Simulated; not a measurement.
Reactions of C2H9InSi, SMILES `[CH3][In]([CH3])[SiH3]`.

Computed with an electronic-structure code on PBE0-D4/def2-TZVP structures; ΔE is electronic, products minus reactants. CCSD(T)/CBS adds triple-zeta CCSD(T) − MP2 to the extrapolated MP2 energy (def2 sets, frozen cores). This one scheme is used for every species. def2 core potentials past Kr. For Ge, I, In outer-core shells are correlated without core-valence functions, which leaves a few kJ/mol of doubt a bond. Scalar relativity is left out up to krypton. Each species was taken in one conformer, which may not be the lowest.

Order these by ΔE at CCSD(T)/CBS, lowest first. (Estimate.)
A. `[CH3][In]([CH3])[SiH3]` + H₂O → `[CH3][In]([CH3])[OH]` + SiH₄
B. `[CH3][In]([CH3])[SiH3]` + `BCCl` → `[BH2][In]([CH3])[SiH3]` + `CCCl`
C. `[CH3][In]([CH3])[SiH3]` + HI → `[CH3][In]([CH3])[I]` + SiH₄
D. `[CH3][In]([CH3])[SiH3]` + `[NH2][GeH]1[CH2][SiH2]1` → `[SiH3][GeH]1[CH2][SiH2]1` + `[CH3][In]([CH3])[NH2]`
E. `[CH3][In]([CH3])[SiH3]` + `NCF` → `FCN[SiH3]` + `[CH3][InH][CH3]`
F. `[CH3][In]([CH3])[SiH3]` + `O[SiH3]` → `[CH3][In]([CH3])[O][SiH3]` + SiH₄

C (-148.8 kJ/mol), F (-51.5 kJ/mol), D (-36.7 kJ/mol), A (-20.5 kJ/mol), E (-5.8 kJ/mol), B (+26.1 kJ/mol).

Largest T1 diagnostic: 0.014, for `[CH3][In]([CH3])[OH]`.

Wall-clock times of runs on species here: PBE0-D4/def2-TZVP vibrational analysis (17 runs), 0.8 s to 2.6 min each. They ran on 2 to 4 threads of various AMD EPYC, Arm Neoverse and Intel Xeon processors (where recorded), plus one NVIDIA H100 GPU for one of the runs. Some shared hosts and GPUs; development build.
